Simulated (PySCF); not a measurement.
A geometry optimisation on `BrC1=CC=CC=[O+]1`.

Computed with PBE0/def2-SVP geometry optimisation, gas phase (PySCF 2.14.0). Start geometry: GFN2-xTB. A driver script takes a list of jobs; this job's settings line and coordinates (Å) are shown.

Input:
```
{"job": {"xc": "PBE0", "basis": "def2-SVP", "grid": 1, "kind": "geom"}, "charge": 1, "multiplicity": 1}
Br     3.133028    -0.827984    -0.173242
C      1.332786    -0.376751    -0.076815
C      0.855986     0.928492     0.007512
C     -0.514883     1.117725     0.073821
C     -1.365117     0.001955     0.055224
C     -0.793851    -1.242024    -0.030534
O      0.512369    -1.405911    -0.093705
H      1.551851     1.753786     0.019456
H     -0.923699     2.116122     0.139330
H     -2.436830     0.111462     0.106396
H     -1.346215    -2.174202    -0.053407
```

Output:
```
step   0  E = -2840.90734416  max force = 0.019127
step   1  E = -2840.90818130  max force = 0.007892
step   2  E = -2840.90858310  max force = 0.002560
step   3  E = -2840.90860632  max force = 0.002785
step   4  E = -2840.90862546  max force = 0.001480
step   5  E = -2840.90864375  max force = 0.000554
step   6  E = -2840.90864188  max force = 0.000622
step   7  E = -2840.90864498  max force = 0.000258
optimisation converged
```

Energies in Eh; «max force» is the largest Cartesian gradient component in Eh/bohr.

Question: How much energy does the optimisation release, in kJ/mol?

Answer: E(step 0) − E(last step) = 0.001301 Eh, which is 3.4 kJ/mol.

Summary of the converged run: final energy -2840.90864 Eh after 7 steps.

Question: Where do the atoms end?

Answer: 0.016 Å rms from the input after alignment:
```
atom  x, y, z in Å
Br1    3.0584   -0.8516   -0.5537
C2     1.3204   -0.3832   -0.2424
C3     0.8799    0.9114    0.0010
C4    -0.4792    1.1081    0.2202
C5    -1.3632    0.0161    0.1936
C6    -0.8408   -1.2243   -0.0523
O7     0.4615   -1.3852   -0.2589
H8     1.5975    1.7332    0.0143
H9    -0.8566    2.1163    0.4134
H10   -2.4355    0.1308    0.3610
H11   -1.3898   -2.1667   -0.1050
```

Question: Estimate the wall time. Hardware: one thread, Arm Neoverse V2 (aarch64), shared host with 96 logical CPUs at a one-minute load of 12. And the peak memory of the process?

Answer: About 36 s, with 0.58 GiB resident at the peak, the Python interpreter and its libraries included.
Labels such as C1 count atoms from 1, the log's own numbers from 0.
